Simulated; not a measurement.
The numbers below are computed, except where a source is named.
Ionisation ladder of polonium, from Po LXVII to Po LXXXIV. Each ion is in the ground configuration listed by NIST, and IE = E(next ion) - E(this ion), with E = 0 for the bare nucleus. Level of theory: non-relativistic Kohn-Sham, LDA (Slater exchange, Perdew-Wang correlation), spin-unpolarised, spherical densities, point nucleus; relativity is left out, which matters for an element this heavy (a radial shooting solver on a logarithmic mesh with Libxc functionals).

species     configuration  IE, Delta-SCF (eV)  -e(HOMO) (eV)  HOMO  IE, NIST (eV)    kind  error (eV)
Po LXVII             [Ar]              7650.9         7581.2    3p           7810  theory      -159.1
Po LXVIII    [Ne] 3s2 3p5              7790.7         7720.8    3p           7950  theory      -159.3
Po LXIX      [Ne] 3s2 3p4              7931.0         7860.8    3p           8100  theory      -169.0
Po LXX       [Ne] 3s2 3p3              8071.4         8001.2    3p           8240  theory      -168.6
Po LXXI      [Ne] 3s2 3p2              8211.9         8141.7    3p           9050  theory      -838.1
Po LXXII     [Ne] 3s2 3p1              8352.1         8282.1    3p           9220  theory      -867.9
Po LXXIII        [Ne] 3s2              8635.5         8571.2    3s           9550  theory      -914.5
Po LXXIV         [Ne] 3s1              8759.3         8699.1    3s           9710  theory      -950.7
Po LXXV              [Ne]               20376          20190    2p          20670  theory      -293.7
Po LXXVI     [He] 2s2 2p5               20751          20563    2p          21050  theory      -299.2
Po LXXVII    [He] 2s2 2p4               21127          20938    2p          21470  theory      -343.5
Po LXXVIII   [He] 2s2 2p3               21503          21315    2p          21860  theory      -357.1
Po LXXIX     [He] 2s2 2p2               21879          21691    2p          24860  theory     -2980.9
Po LXXX      [He] 2s2 2p1               22253          22067    2p          25360  theory     -3106.6
Po LXXXI         [He] 2s2               22775          22623    2s          25990  theory     -3214.9
Po LXXXII        [He] 2s1               23062          22925    2s        26390.4  theory     -3328.1
Po LXXXIII           [He]               94606          93974    1s       105064.3  theory    -10457.8
Po LXXXIV             1s1               95778          95227    1s       106983.4  theory    -11205.2

Reference values: NIST Atomic Spectra Database (exp. = measured, semi-emp. = semi-empirical, theory = theoretical value adopted there). The ionisation energy per charge of the ion left behind rises most, in proportion, at Po LXXXIII ([He]), from 281.25 to 1139.8 eV. Relativity is left out here, which matters for elements this heavy. Spin polarisation and multiplet splitting are left out, so open shells lie too high by an amount that depends on their filling.

Beside tabulated values, note that spin-unpolarised runs miss the spin-polarisation part of the exchange energy of open shells.

Run times: 18 timed runs behind this took 0.02 to 0.05 s of wall time each (median 0.03 s), on one thread (processor not recorded).
